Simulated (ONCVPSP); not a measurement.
## Debugging a pseudopotential input (Cf (Z = 98), ONCVPSP 4.0.1)

Command:

```bash
oncvpsp.x < Cf.dat > Cf.out
```

Input:

```
# ATOM AND REFERENCE CONFIGURATION
# atsym  z   nc   nv     iexc    psfile
  Cf 98.00   13    3  -001012      upf
#
#   n    l    f
    1    0    2.00
    2    0    2.00
    2    1    6.00
    3    0    2.00
    3    1    6.00
    3    2   10.00
    4    0    2.00
    4    1    6.00
    4    2   10.00
    4    3   14.00
    5    0    2.00
    5    1    6.00
    5    2   10.00
    5    3   10.00
    6    0    2.00
    6    1    6.00
#
# PSEUDOPOTENTIAL AND OPTIMIZATION
# lmax
    3
#
#   l,   rc,      ep,       ncon, nbas, qcut
    0    2.00    0.00    2    8    7.20
    1    2.55    0.00    4    7    6.60
    2    2.05    0.11    4    7    5.40
    3    1.45    0.00    4    9   10.40
#
# LOCAL POTENTIAL
# lloc, lpopt,  rc(5),   dvloc0
    4    5    0.95    0.00
#
# VANDERBILT-KLEINMAN-BYLANDER PROJECTORs
# l, nproj, debl
    0    3    3.40
    1    1    1.80
    2    1    3.60
    3    1    2.70
#
# MODEL CORE CHARGE
# icmod, fcfact, rcfact
    3    1.50    1.75
#
# LOG DERIVATIVE ANALYSIS
# epsh1, epsh2, depsh
   -4.00    5.00    0.02
#
# OUTPUT GRID
# rlmax, drl
    6.00    0.01
#
# TEST CONFIGURATIONS
# ncnf
    4
# nvcnf
#   n    l    f
    4
    5    3   10.00
    6    0    2.00
    6    1    6.00
    7    0    2.00
#
    4
    5    3   10.00
    6    0    2.00
    6    1    6.00
    7    0    1.00
#
    3
    5    3    9.00
    6    0    2.00
    6    1    6.00
#
    4
    5    3   10.00
    6    0    1.00
    6    1    6.00
    7    0    2.00
#
```

This is an input that runs to its end, with one change: ncon of l = 0 set to 2. The unchanged file is no sound one. Note: ghosts flagged at negative energy: s at -499.4 eV, p at -226.5 eV, d at -65.0 eV; GHOST(+) flagged for f at 6.8 eV. A true bound ghost makes a file unfit for plane-wave use.

**Question.** How does the run end?

**Answer.** The program refuses the input: "test_data: must have 3 <= ncon <= 5, l= 0".

```
ONCVPSP  (Optimized Norm-Conservinng Vanderbilt PSeudopotential)
scalar-relativistic version 4.0.1

test_data: must have 3 <= ncon <= 5, l=   0
test_data: must have ncon+2 <= nbas <= ncon+5, l=   0
ERROR: test_data found   2 ERROR; stopping
```
